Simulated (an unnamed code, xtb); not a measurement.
PBE against PBE0 for C2H7OSi (SMILES C[Si](C)O), multiplicity 2. Each level is taken at its own relaxed geometries (xtb for GFN2-xTB; the unnamed code for the rest; where no basis is named, def2-TZVP; DFT functionals carry a dispersion term only where D3 is named).

The structure compared is the lowest at PBE0 among those that both levels reach and that pass the checks made (modes over 15 cm⁻¹, clear bonding, no singlet with degenerate open orbitals and, where defined, T1 under 0.022 for singlets or 0.03 for open shells and <S²> within 0.1 of the pure value). Its geometry at PBE0:

```xyz
11

C      1.5657    -0.5152     0.2240
Si     0.0424     0.5359     0.4801
C     -1.5237    -0.3986     0.0272
O      0.2555     1.8528    -0.5106
H      2.4695     0.0347     0.4928
H      1.5202    -1.4206     0.8334
H      1.6450    -0.8095    -0.8281
H     -1.4794    -0.7260    -1.0175
H     -2.4154     0.2196     0.1546
H     -1.6379    -1.2820     0.6605
H     -0.4423     2.5093    -0.5164
```
Charge 0, spin multiplicity 2.

```csv
quantity,GFN2-xTB,PBE,PBE0,PBE − PBE0
mean C–H bond (Å),1.087,1.100,1.093,+0.007
mean C–Si bond (Å),1.904,1.887,1.874,+0.014
mean O–H bond (Å),0.952,0.970,0.958,+0.012
mean O–Si bond (Å),1.647,1.682,1.662,+0.021
highest mode (cm⁻¹),3684,3758,3923,-165
harmonic zero-point energy (kcal/mol),54.14,52.95,54.59,-1.64
```

The ab initio and DFT runs are unrestricted. Only some starts were tried; other isomers or loose complexes may lie lower. Modes are matched by rank, not by symmetry. 

PBE0 is itself an approximate functional, so these are differences between two approximations. Differences are taken before rounding.
Like structures have the same bonds, angles within 12° and torsions within 30°; open shells and d-metal species must also agree within 0.045 Å and 12 % in the top mode, and such a diatomic may not be both longer by over 0.015 Å and stiffer by over 3 % at one level, to screen out the grossest mismatches of electronic state.
GFN2-xTB: This xTB method has no spin polarisation; the multiplicity only sets the occupations.
Bonds are judged by distance (1.2 times the sum of covalent radii, 1.32 for bridging hydrogen, 1.5 where pieces are held stiffly; atoms across a flat four-ring of two O, N, S or halogen bridges, and doubly bridged s-block atoms, are not joined).
